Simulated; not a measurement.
Q: The mean radii <r> (bohr) of the occupied orbitals of an atom or ion are listed with their occupations. Method: scalar-relativistic Kohn-Sham, LDA (Slater exchange, Perdew-Wang correlation), spin-unpolarised, spherical densities, point nucleus; computed with a radial shooting solver on a logarithmic mesh with Libxc functionals.

orbital  occ.      <r>
1s          2  0.01480
2s          2  0.06221
2p          6  0.05720
3s          2   0.1605
3p          6   0.1636
3d         10   0.1484
4s          2   0.3503
4p          6   0.3754
4d         10   0.3916
4f         14   0.3972
5s          2   0.7491
5p          6   0.8474
5d         10    1.035
6s          2    1.758
6p          6    2.260
7s          1    5.386

Name the element and its charge.

A: Z = 87, francium, charge 0: Fr in [Rn] 7s1. The 1s radius gives Z: for a bare nucleus <r> = (2 gamma + 1)/(2Z) with gamma = sqrt(1 - (Z/c)^2), 0.01463 bohr for Z = 87, and screening makes it slightly larger (0.01480 here). The occupations add up to 87, and the charge is Z minus that.

The run behind this took 0.15 s of wall time on one thread (processor not recorded).
